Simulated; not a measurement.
Reactions of C2H4F2, SMILES `CC(F)F`.

Program: an electronic-structure code. Geometries: PBE0-D4/def2-TZVP. ΔE: electronic, gas phase. CBS: MP2 limit from def2 TZ/QZ plus the TZ coupled-cluster correction, frozen cores. This one scheme is used for every species, atoms too. No spin–orbit coupling; open shells (•) take unrestricted orbitals. Spin–orbit coupling would lower the free atoms: a little for Cl, F. Bonds to Br are less sure, by a few kJ/mol each and by 10 to 20 or more in all where they break to atoms, as the def2 sets lack core-valence functions. Scalar relativity is left out up to krypton. One conformer a species, not always the lowest.

(1) Order these by ΔE at CCSD(T)/CBS, lowest first. (Estimate.)
A. `CC(F)F` + `[SiH3]`• → `[CH2]C(F)F`• + SiH₄
B. `CC(F)F` + F• → `[CH2]C(F)F`• + H–F
C. `CC(F)F` + `F[C](F)F`• → `C[C](F)F`• + trifluoromethane
D. `CC(F)F` + Cl• → `C[C](F)F`• + HCl
E. `CC(F)F` + H• → `[CH2]C(F)F`• + H₂
F. `CC(F)F` + `N=C(N)O` → `C/N=C(\N)O` + difluoromethane
G. `CC(F)F` + HBr → `FC(F)Br` + CH₄

Largest T1 diagnostic: 0.015, for `[SiH3]`•.

Answers

(1) B (-121.8 kJ/mol), C (-23.5 kJ/mol), D (+4.8 kJ/mol), E (+13.6 kJ/mol), G (+39.2 kJ/mol), F (+47.7 kJ/mol), A (+67.3 kJ/mol).

Wall-clock times of runs on species here (2 to 11 atoms): PBE0-D4/def2-TZVP relaxation (16 runs), 0.15 to 32 s each; PBE0-D4/def2-TZVP vibrational analysis (16 runs), 0.15 s to 1.7 min each. They ran on 2 to 4 threads of various AMD EPYC, Arm Neoverse and Intel Xeon processors (where recorded). Some hosts were shared, so the times are rough. The program was a development build.
